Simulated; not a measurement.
Program: an electronic-structure code. Geometries: PBE0-D4/def2-TZVP. ΔE: electronic, gas phase. CCSD(T)/CBS is the MP2 limit (def2-TZVPP, def2-QZVPP) plus CCSD(T) − MP2 in def2-TZVPP, frozen cores. Functionals use def2-TZVPP. def2 core potentials past Kr. For Sn outer-core shells are correlated without core-valence functions, which leaves a few kJ/mol of doubt a bond. Each species was taken in one conformer, which may not be the lowest.

Reaction (ligand exchange at a B–S bond): `CC(=N)SBO` + `[OH][SnH3]` → `OB[O][SnH3]` + `CC(=N)S`

CCSD(T)/CBS gives -87.6 kJ/mol.

Another level gave -89.6 kJ/mol. Which?
A. B2PLYP/def2-TZVPP
B. PBE/def2-TZVPP
C. PBE0-D4/def2-TZVPP
D. r2SCAN/def2-TZVPP

A. B2PLYP -89.6, PBE -76.5, PBE0-D4 -80.7, r2SCAN -85.0 kJ/mol.

Largest T1 diagnostic among the species: 0.014.

From PBE to PBE0 (25 % exact exchange), in def2-TZVPP and without D4, ΔE moves by −4.9 kJ/mol. In def2-TZVPP, CCSD(T) changes the Hartree–Fock value by +15.7 kJ/mol (the triples alone add +3.5 kJ/mol) and MP2 changes it by +19.3 kJ/mol.

CCSD(T)/CBS has its own doubt, a few kJ/mol and more with outer-core shells, so smaller differences from it don't rank the levels.

Wall-clock times of runs on species here (6 to 12 atoms): PBE0-D4/def2-TZVPP single point (4 runs), 0.8 to 3.8 s each on 2 to 4 threads; CCSD(T)/def2-QZVPP single point, 1.9 min on 4 threads. They ran on AMD EPYC 9R45 or Arm Neoverse V1. The hosts were shared, and the program was a development build.
